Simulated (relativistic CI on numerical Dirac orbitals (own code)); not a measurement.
## Hs70+: sensitivity of the levels to the model

Base calculation: Dirac-Coulomb-Breit CI, separate exchange-only KLI orbitals for each configuration, model QED, unscaled Slater integrals.

Configuration list (outside the closed core [Ar] 3d10): 4s2 4p6 4d2, 4s2 4p6 4d 4f, 4s2 4p5 4d3, 4s2 4p5 4d2 4f, 4s 4p6 4d3, 4s 4p6 4d2 4f, 4s2 4p6 4f 5s, 4s2 4p6 4d 5s, 4s2 4p6 4d 5p, 4s2 4p6 4f2, 4s2 4p5 4f3, 4s 4p6 4f3, 4s2 4p6 4f 5p, 4s2 4p5 4f2 5p, 4s 4p6 4f2 5p. Double excitations out of closed p, d and f shells are left out; levels of such configurations are missing from the list, as are those of other unlisted configurations, and high levels can miss mixing partners.

The lowest level and the first level of each name with at least 55 % of one term (blank where a level has no safe partner in the second run):

```tsv
Level	Base (eV)	Shift (eV)
4s2 4p6 4d2 3F_2	0.000	0.000
4s2 4p6 4d2 3P_0	16.203	+0.226
4s2 4p6 4d2 3F_3	132.554	+0.011
4s2 4p6 4d2 3P_1	142.238	+0.378
4s2 4p6 4d2 1G_4	142.283	+0.254
4s2 4p6 4d2 3F_4	270.577	+0.135
4s2 4p6 4d2 1S_0	292.806	-0.216
4s2 4p6 4d 4f 3H°_4	472.650	-2.887
4s2 4p6 4d 4f 3H°_5	527.766	+0.627
4s2 4p5 4d3 3I°_7	565.401	-3.119
```

At this charge energies of transitions that change n are usually good to better than 1 %, and those within a shell (Δn = 0) to a few per cent.

Problem. One thing was changed in a second run, which moved the levels as shown. Which?
A. configuration mixing switched off
B. Breit term removed
C. QED terms removed
D. one mean potential for all configurations

Solution. A. Configuration mixing switched off. Without mixing, levels that were pushed by configurations of the same parity and J return to their single-configuration places.

LS names give the leading component of a level, which can be under half, so a name can repeat, a term be missing and a line seem to break the LS rules.

Timing: two timed runs behind this needed 2.2 s of wall time each, on one thread of Arm Neoverse N1. The hosts were shared, so the times are rough.
